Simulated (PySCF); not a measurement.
Members of one family of related compounds. The calculation used PySCF, TDDFT PBE0/def2-SVPD, vertical, gas phase, core orbitals frozen in the response. Geometries: GFN2-xTB; one conformer of each isolated species. Triplets are in the Tamm–Dancoff approximation.

**Question.** Rank by computed lowest singlet excitation energy, lowest first.
A. `C=CC1=C(CF)C1`
B. `FCC1=C(C[SiH3])C1`
C. `C=CCC1=C(CF)C1`
D. `CC#CC1=C(CF)C1`
E. `FC(C1CC=1CF)(F)F`

**Answer.** D (4.79 eV), A (5.09 eV), B (5.79 eV), C (6.05 eV), E (6.24 eV).

```tsv
SMILES	S1 (eV)	T1 (eV)	HOMO (eV)	first f ≥ 0.01 (nm)	α (au)	S1 mainly
CC#CC1=C(CF)C1	4.79	3.12	-6.52	245	91.5	H-1→L (98%)
C=CC1=C(CF)C1	5.09	2.87	-6.57	243	78.0	H→L (96%)
FCC1=C(C[SiH3])C1	5.79	3.85	-6.90	214	88.8	H→L (96%)
C=CCC1=C(CF)C1	6.05	4.00	-7.12	205	84.2	H→L (74%)
FCC1=C(C(F)(F)F)C1	6.24	3.92	-8.04	199	62.0	H→L (95%)
```

H and L stand for HOMO and LUMO.

Cost: 5 timed runs behind this (TDDFT PBE0/def2-SVPD; inputs of 13 to 17 atoms) needed 54 to 87 s of wall time each (median 76 s), on one thread of Arm Neoverse N1. The hosts were shared with other jobs.
